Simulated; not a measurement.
Calculated with an electronic-structure code (gas phase, PBE0-D4/def2-TZVP geometries, no zero-point term in ΔE). CCSD(T)/CBS is the MP2 limit (def2-TZVPP, def2-QZVPP) plus CCSD(T) − MP2 in def2-TZVPP, frozen cores. This one scheme is used for every species. Functionals use def2-TZVPP. B3LYP here is the variant with VWN-RPA as its local correlation; programs differ in this. For Ga outer-core shells are correlated without core-valence functions, which leaves a few kJ/mol of doubt a bond. Scalar relativity is left out up to krypton. One conformer a species, not always the lowest.

Consider the formal exchange of groups at a Ga–O bond: `[F][Ga-]1([Cl])[O]C=CC=[O+]1` + CH₃OH → `O[CH2][Ga]([F])[Cl]` + `O=C/C=C\O`.

Problem. Is it downhill or uphill in electronic energy at CCSD(T)/CBS, and by how much? (Best estimate.)

Solution. Computed: Uphill: ΔE = +180.4 kJ/mol.

Problem. What do these levels give: r2SCANh-D4, B2PLYP, B3LYP, r2SCANh, MP2/def2-SVP, CCSD(T)/def2-SVP? (An estimate is asked.)

Solution. Computed: r2SCANh-D4 181.3, B2PLYP 178.4, B3LYP 165.0, r2SCANh 179.3, MP2/def2-SVP 197.5, CCSD(T)/def2-SVP 199.1 kJ/mol.

Largest T1 diagnostic among the species: 0.018.

Leaving LDA and LC-ωPBE aside and taking each functional with its dispersion term where it has one, the values, not all of them listed here, spread over 54.3 kJ/mol, from PBE-D4 to BHLYP-D4. The D4 term adds +9.9 kJ/mol with B3LYP and +5.6 kJ/mol with PBE0; it sums over pairs of atoms, weighted by their polarisabilities, and B3LYP, whose exchange is more repulsive, gets the larger term.

Wall-clock times of runs on species here (6 to 11 atoms): BHLYP-D4/def2-TZVPP single point (4 runs), 1.3 to 11 s each on 2 to 4 threads, plus one NVIDIA H100 GPU for one of the runs; PBE0-D4/def2-TZVP vibrational analysis (4 runs), 29 s to 4.5 min each on 2 to 4 threads, plus one NVIDIA H100 GPU for one of the runs. They ran on AMD EPYC 7R13 or Intel Xeon at 2.5 GHz (where recorded). Some hosts and some GPUs were shared with other jobs. The program was a development build.
